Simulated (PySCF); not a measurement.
# How the method moves the HOMO and LUMO of `C[SiH2]C#[N+][GaH3-]`

C2H8GaNSi.
SMILES with atom numbers: `[CH3:1][SiH2:2][C:3]#[N+:4][GaH3-:5]` (hydrogens: H6, H7, H8 on C1; H9, H10 on Si2; H11, H12, H13 on Ga5)

Geometry (PBE0-D3(BJ)/def2-SVP, Å), atoms numbered from 1 in this order:
```
atom  x, y, z in Å
C1     2.542   -0.664   -0.080
Si2    1.437    0.051    1.239
C3    -0.289    0.217    0.510
N4    -1.338    0.312    0.035
Ga5   -3.288    0.458   -0.834
H6     3.566   -0.774    0.310
H7     2.181   -1.654   -0.395
H8     2.574   -0.006   -0.961
H9     1.810    1.429    1.655
H10    1.268   -0.833    2.423
H11   -3.989    1.231    0.351
H12   -3.560   -1.091   -0.984
H13   -2.884    1.272   -2.126
```

Basis pcSseg-1 throughout (PySCF), one geometry. Isolated species at its PBE0-D3(BJ)/def2-SVP geometry, gas phase. The calculation is non-relativistic, for gallium too.

**Question.** How do the orbital energies, the gap and the dipole change with the method?

**Answer.** 
```json
{"method": "BLYP", "kind": "GGA", "HOMO (eV)": "-6.05", "LUMO (eV)": "-2.23", "gap (eV)": "3.82", "μ (D)": "7.72", "SCF cycles": "13"}
{"method": "OPBE", "kind": "GGA", "HOMO (eV)": "-6.12", "LUMO (eV)": "-2.26", "gap (eV)": "3.85", "μ (D)": "7.69", "SCF cycles": "13"}
{"method": "B97-D", "kind": "GGA", "HOMO (eV)": "-6.17", "LUMO (eV)": "-2.29", "gap (eV)": "3.88", "μ (D)": "7.78", "SCF cycles": "13"}
{"method": "PBE", "kind": "GGA", "HOMO (eV)": "-6.18", "LUMO (eV)": "-2.38", "gap (eV)": "3.80", "μ (D)": "7.70", "SCF cycles": "13"}
{"method": "KT3", "kind": "GGA", "HOMO (eV)": "-6.23", "LUMO (eV)": "-2.35", "gap (eV)": "3.88", "μ (D)": "7.69", "SCF cycles": "12"}
{"method": "KT2", "kind": "GGA", "HOMO (eV)": "-6.24", "LUMO (eV)": "-2.40", "gap (eV)": "3.84", "μ (D)": "7.72", "SCF cycles": "12"}
{"method": "LDA", "kind": "LDA", "HOMO (eV)": "-6.26", "LUMO (eV)": "-2.59", "gap (eV)": "3.67", "μ (D)": "7.71", "SCF cycles": "14"}
{"method": "BP86", "kind": "GGA", "HOMO (eV)": "-6.30", "LUMO (eV)": "-2.47", "gap (eV)": "3.83", "μ (D)": "7.74", "SCF cycles": "13"}
{"method": "B97-2", "kind": "global hybrid", "HOMO (eV)": "-7.14", "LUMO (eV)": "-1.49", "gap (eV)": "5.64", "μ (D)": "7.96", "SCF cycles": "12"}
{"method": "B3LYP", "kind": "global hybrid", "HOMO (eV)": "-7.17", "LUMO (eV)": "-1.66", "gap (eV)": "5.51", "μ (D)": "7.93", "SCF cycles": "12"}
{"method": "PBE0", "kind": "global hybrid", "HOMO (eV)": "-7.38", "LUMO (eV)": "-1.46", "gap (eV)": "5.92", "μ (D)": "7.97", "SCF cycles": "12"}
{"method": "mPW1PW91", "kind": "global hybrid", "HOMO (eV)": "-7.41", "LUMO (eV)": "-1.46", "gap (eV)": "5.95", "μ (D)": "7.98", "SCF cycles": "12"}
{"method": "BHandHLYP", "kind": "global hybrid", "HOMO (eV)": "-8.51", "LUMO (eV)": "-0.42", "gap (eV)": "8.08", "μ (D)": "8.16", "SCF cycles": "12"}
{"method": "CAM-B3LYP", "kind": "range-separated hybrid", "HOMO (eV)": "-8.72", "LUMO (eV)": "-0.33", "gap (eV)": "8.39", "μ (D)": "8.07", "SCF cycles": "12"}
{"method": "wB97X-D", "kind": "range-separated hybrid", "HOMO (eV)": "-9.26", "LUMO (eV)": "0.32", "gap (eV)": "9.57", "μ (D)": "8.08", "SCF cycles": "13"}
{"method": "LC-wPBE", "kind": "range-separated hybrid", "HOMO (eV)": "-10.11", "LUMO (eV)": "0.83", "gap (eV)": "10.94", "μ (D)": "8.13", "SCF cycles": "12"}
{"method": "HF", "kind": "Hartree–Fock", "HOMO (eV)": "-10.35", "LUMO (eV)": "2.08", "gap (eV)": "12.43", "μ (D)": "8.46", "SCF cycles": "10"}
```

The HOMO spans 4.30 eV, from BLYP down to HF, and the gap runs from 3.67 eV (LDA) to 12.43 eV (HF). Over the methods BLYP (0 %), OPBE (0 %), B97-D (0 %), PBE (0 %), KT3 (0 %), KT2 (0 %), LDA (0 %), BP86 (0 %), B97-2 (21 %), B3LYP (20 %), PBE0 (25 %), mPW1PW91 (25 %), BHandHLYP (50 %), HF (100 %), a straight line through the gap against the share of exact exchange rises by 0.86 eV for each 10 % (correlation coefficient 1.000). The dipole ranges from 7.69 D (OPBE) to 8.46 D (HF). This basis has no diffuse functions.

Cost: 17 timed runs behind this (inputs of 13 atoms) took 9 to 36 s of wall time each (median 22 s), on one thread of Arm Neoverse V1. Among them: HF/pcSseg-1 NMR shielding, 9 s; BHandHLYP/pcSseg-1 NMR shielding, 20 s; PBE/pcSseg-1 NMR shielding, 21 s; B97-D/pcSseg-1 NMR shielding, 22 s; B97-2/pcSseg-1 NMR shielding, 26 s; LC-wPBE/pcSseg-1 NMR shielding, 36 s. The times give a sense of scale, and aren't a controlled comparison. The hosts were shared, so the times are rough.
